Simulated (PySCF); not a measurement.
**C₆ coefficients of unlike pairs at PBE0**

Calculated with PySCF 2.14 from the dipole response of each species, C₆(A,B) = (3/π) ∫ α_A(iu) α_B(iu) du, in atomic units, from isotropic polarisabilities. For ions this is the dispersion term alone; charge-induced terms of lower order in 1/R come first.

| species | configuration | basis | relativity | α (bohr³) | C₆ (like pair) |
| --- | --- | --- | --- | --- | --- |
| Os+ | [Xe] 4f14 5d6 6s1 (6D) | x2c-TZVPPall with one added diffuse shell each of s, p, d, f type (12s8p8d4f1g) | spin-free X2C | 28.25 | 234.8 |
| At(2+) | [Xe] 4f14 5d10 6s2 6p3 (4S) | aug-cc-pwCVTZ-DK3 (11s10p8d5f1g) | spin-free X2C | 15.79 | 130.7 |
| Be(2+) | 1s2 (1S) | aug-cc-pV5Z (7s6p5d4f3g2h) | none | 0.05418 | 0.01159 |
| Al+ | [Ne] 3s2 (1S) | dyall-av3z (19s12p3d2f) | spin-free X2C | 24.58 | 125.2 |

Problem. Estimate C₆ for Al+ with Os+.

Solution. The integral gives 165.5. The combination rule 2 C_A C_B / (C_A α_B/α_A + C_B α_A/α_B) gives 168.8 and the geometric mean 171.4.

No spin-orbit coupling is included, so At(2+), close to jj coupling, stand for model states.

The other pairs:

| pair | C₆ |
| --- | --- |
| At(2+), Os+ | 171.4 |
| Be(2+), At(2+) | 0.8854 |
| Al+, Be(2+) | 0.5422 |
| Be(2+), Os+ | 1.027 |
| Al+, At(2+) | 114.2 |
